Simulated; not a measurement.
Relaxation of a periodic cell of 13 atoms, Ti$_{4}$BS$_{8}$ (surface 1T-TiS2 monolayer, adsorbate B), to a largest force component of 0.03 eV/Å in at most 60 steps.

The calculation used DFT LDA, scalar-relativistic, plane waves, PAW. Settings: cutoff 420 eV, k mesh 4x4x1, fermi-dirac smearing 0.05 eV, no spin polarisation.

```xyz
13
Lattice="6.8200 0.0000 0.0000 -3.4100 5.9063 0.0000 0.0000 0.0000 13.9000" Properties=species:S:1:pos:R:3
Ti 0.000 0.000 2.450
S 1.705 0.984 3.900
S 0.000 1.969 1.000
Ti -1.705 2.953 2.450
S 0.000 3.938 3.900
S -1.705 4.922 1.000
Ti 3.410 0.000 2.450
S 5.115 0.984 3.900
S 3.410 1.969 1.000
Ti 1.705 2.953 2.450
S 3.410 3.938 3.900
S 1.705 4.922 1.000
B 3.440 2.070 4.430
```

Problem. Where does it end, and by what steps?

Solution. The run converged. Limits of this set-up: coarse k mesh, slab without dipole correction, odd electron count without spin. After 5 steps the energy has fallen by 1.442 eV; B13 moved furthest, 0.49 Å.

| step | energy less start (eV) | largest force component (eV/Å) | accepted |
| --- | --- | --- | --- |
| 0 | 0.0000 | 1.746 | yes |
| 1 | -0.8790 | 1.597 | yes |
| 2 | -1.3591 | 0.649 | yes |
| 3 | -1.4311 | 0.285 | yes |
| 4 | -1.4157 | 0.584 | no |
| 5 | -1.4417 | 0.025 | yes |

```xyz
13
Lattice="6.8200 0.0000 0.0000 -3.4100 5.9063 0.0000 0.0000 0.0000 13.9000" Properties=species:S:1:pos:R:3
Ti 0.003 0.010 2.522
S 1.810 1.051 4.026
S 0.002 1.915 1.093
Ti -1.683 2.973 2.385
S 0.003 3.947 3.816
S -1.756 4.962 1.092
Ti 3.412 -0.017 2.383
S 5.014 1.051 4.026
S 3.413 1.978 1.030
Ti 1.687 2.974 2.384
S 3.412 3.823 4.027
S 1.761 4.962 1.092
B 3.412 1.973 3.955
```

Whether the end is a true minimum wasn't checked by a vibrational analysis.

Time of the run: 13 s on 4 threads of AMD EPYC 9R45 96-Core Processor (Zen 5), on a shared host, peak memory 1.1 GiB.
